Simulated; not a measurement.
Values are calculated unless marked as measured or tabulated.
Ionisation of Am, [Rn] 5f7 7s2, to Am+, [Rn] 5f7 7s1, under several functionals. Dirac Kohn-Sham, spin-unpolarised, spherical densities, finite nucleus; open shells fill j = l - 1/2 first; a radial shooting solver on a logarithmic mesh with Libxc functionals.

functional                                        E(Am) (hartree)  Exc (hartree)  IE (eV)  -e(HOMO) (eV)  <r> HOMO (bohr)  IE error (eV)
BP86                                                  -30499.1371      -511.1861    6.563          1.752            1.427         +0.589
LDA (Slater exchange, VWN5 correlation)               -30481.1951      -493.0966    6.618          1.802            1.426         +0.644
exchange-only B88                                     -30492.3038      -504.2791    5.791          0.687            1.449         -0.183
LDA (Slater exchange, Perdew-Zunger correlation)      -30481.1696      -493.0706    6.625          1.797            1.427         +0.652
OLYP                                                  -30505.8364      -518.1463    5.978          1.685            1.403         +0.004
BLYP                                                  -30497.5155      -509.5392    6.344          1.416            1.432         +0.370
HCTH/407                                              -30511.5540      -524.0558    6.316          2.112            1.394         +0.343

NIST Atomic Spectra Database: 5.974 eV (measured). Closest: OLYP. The Delta-SCF values span 0.83 eV, the total energies 30.38 hartree. The highest occupied level is 5f7/2. Spin polarisation and multiplet splitting are left out, so open shells lie too high by an amount that depends on their filling.

Beside tabulated values, note that spin-unpolarised runs miss the spin-polarisation part of the exchange energy of open shells.

Time and hardware: 14 timed runs behind this took 0.19 to 0.22 s of wall time each (median 0.2 s), on one thread (processor not recorded).
